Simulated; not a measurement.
Computed with an electronic-structure code on PBE0-D4/def2-TZVP structures; ΔE is electronic, products minus reactants. CCSD(T)/CBS is the MP2 limit (def2-TZVPP, def2-QZVPP) plus CCSD(T) − MP2 in def2-TZVPP, frozen cores. DFT in def2-TZVPP. B3LYP here is the variant with VWN-RPA as its local correlation; programs differ in this. HSE06 is defined as in plane-wave codes. For Ge outer-core shells are correlated without core-valence functions, which leaves a few kJ/mol of doubt a bond. Scalar relativity is left out up to krypton. One conformer a species, not always the lowest.

Reaction (ligand exchange at a Ge–O bond): `FC[O][GeH3]` + `OC(F)F` → `FC(F)[O][GeH3]` + `OCF`

```tsv
level	ΔE (kcal/mol)	difference from CCSD(T)/CBS
PBE-D4	-1.1	0.1
B97M-V	-1.1	0.1
r2SCANh-D4	-1.2	0.0
CAM-B3LYP-D4	-1.3	-0.1
revPBE	-1.0	0.2
PBE0	-1.0	0.2
B3LYP	-1.2	0.0
r2SCANh	-1.1	0.1
r2SCAN0	-1.1	0.1
HSE06	-1.0	0.2
LC-ωPBE	-1.2	0.0
CCSD/def2-SVP	-0.7	0.5
HF/def2-TZVPP	-1.1	0.1
CCSD/def2-TZVPP	-1.1	0.1
HF/def2-QZVPP	-1.2	0.0
HF/CBS(def2)	-1.2	0.0
CCSD(T)/CBS	-1.2	0
```

Largest T1 diagnostic among the species: 0.012.

Leaving LDA and LC-ωPBE aside and taking each functional with its dispersion term where it has one, the values, not all of them listed here, spread over 0.3 kcal/mol, from BLYP-D4 to PBE-QIDH.

CCSD(T)/CBS has its own doubt, a few kJ/mol and more with outer-core shells, so smaller differences from it don't rank the levels.

Wall times of runs on species here (6 to 9 atoms): BLYP-D4/def2-TZVPP single point (4 runs), 0.75 to 1.8 s each; PBE0-D4/def2-TZVP vibrational analysis (4 runs), 24 s to 1.9 min each. They ran on 2 to 4 threads of AMD EPYC 7B13 or Arm Neoverse V2 (where recorded). Some hosts were shared with other jobs. The program was a development build.
